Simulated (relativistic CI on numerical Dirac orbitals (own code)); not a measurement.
**Calculated levels, Fr LXXXII**

These numbers are calculated, not measured: Dirac-Coulomb-Breit CI, orbitals from a KLI potential per configuration, model QED (radiative potential, 1s self-energy scaled to tabulated hydrogen-like ionisation energies), unscaled Slater integrals (own radial code, finite nucleus).

Configuration list (outside the closed core 1s2): 2s2 2p2, 2s 2p3, 2p4, 2s2 2p 3s, 2p3 3s, 2s2 2p 3p, 2p3 3p, 2s2 2p 3d, 2p3 3d, 2s 2p2 3s, 2s 2p2 3p, 2s 2p2 3d, 2s2 2p 4s, 2s2 2p 4p, 2s2 2p 4d, 2s2 2p 4f, 2s2 3s2, 2s2 3s 3p, 2s2 3s 3d, 2s2 2p 5s, 2s2 3p2, 2s 2p2 4s, 2s2 2p 5p, 2s2 2p 5d, 2s2 2p 5f, 2s2 2p 5g, 2s 2p2 4p, 2s2 3p 3d, 2s 2p2 4d, 2s 2p2 4f, 2s 2p 3s2, 2s2 3d2, 2s 2p 3s 3p, 2s 2p 3s 3d, 2s 2p 3p2, 2s 2p 3p 3d. Levels of other configurations are missing.

The lowest level is 2s2 2p2 3P_0, with 68 % of that term; Hund's rules for 2s2 2p2 give 3P with J = 0, in agreement.

```tsv
No.	Configuration	Term	J	E (eV)	%	Next component (%)	Landé g
1	2s2 2p2	3P	0	0.0	68	32 1S	
2	2s2 2p2	3P	1	3036.8	100		1.455
3	2s2 2p2	1D	2	3054.4	66	34 3P	1.114
4	2s 2p3(2P°)	3P°	2	3438.2	49	24 5S°	1.461
5	2s 2p3(2P°)	1P°	1	3549.2	32	29 3D°	1.109
6	2s2 2p2	3P	2	6131.5	65	34 1D	1.279
7	2s2 2p2	1S	0	6212.0	67	32 3P	
8	2s 2p3(4S°)	5S°	2	6441.8	51	46 3D°	1.533
9	2s 2p3(2D°)	3D°	3	6488.8	100		1.275
10	2s 2p3(2P°)	3P°	0	6576.2	100		
11	2s 2p3(4S°)	3S°	1	6604.5	54	44 3D°	1.290
12	2s 2p3(2D°)	1D°	2	6611.1	74	21 3D°	1.028
13	2s 2p3(2P°)	3P°	1	6617.1	65	33 1P°	1.265
14	2p4	3P	2	7035.3	67	32 1D	1.286
15	2p4	1S	0	7118.3	65	34 3P	
16	2s 2p3(2P°)	3P°	2	9612.5	51	20 5S°	1.428
17	2s 2p3(2P°)	1P°	1	9722.4	35	26 3D°	1.133
18	2p4	3P	1	10098.2	100		1.455
19	2p4	1D	2	10116.0	67	33 3P	1.106
20	2p4	3P	0	13233.2	66	34 1S	
21	2s2 2p 3s	3P°	0	15388.1	100		
22	2s2 2p 3s	3P°	1	15391.9	67	33 1P°	1.283
23	2s2 2p 3p	3D	1	15503.0	74	22 1P	0.615
24	2s2 2p 3p	3P	0	15569.4	67	32 1S	
25	2s 2p2(3P)<4P> 3s	5P	1	15761.3	39	32 3S	1.970
26	2s 2p2(3P)<4P> 3s	3P	0	15812.6	67	32 1S	
27	2s 2p2(1S)<2S> 3p	3P°	1	15887.8	33	20 5D°	1.304
28	2s 2p2(1S)<2S> 3p	3P°	0	15889.7	53	39 5D°	
29	2s2 2p 3p	3D	2	16429.8	51	32 1D	1.132
30	2s2 2p 3p	3P	1	16430.9	49	30 3S	1.491
```

Energies count from the lowest computed level; ° marks odd parity. Percentages are summed over parent terms; the parents shown are those of the largest component, closed shells are left out there, and <> holds an intermediate term.

The mean weight of the leading LS term, summed over parents, in these 30 levels is 65 %, and that of the leading jj configuration (from the same eigenvectors) 100 %, so jj coupling describes them better and the LS labels are nominal.

At this charge energies of transitions that change n are usually good to better than 1 %, and those within a shell (Δn = 0) to a few per cent.

LS names give the leading component of a level, which can be under half, so a name can repeat, a term be missing and a line seem to break the LS rules.

The calculation behind this took 6.1 s of wall time on one thread (processor not recorded).
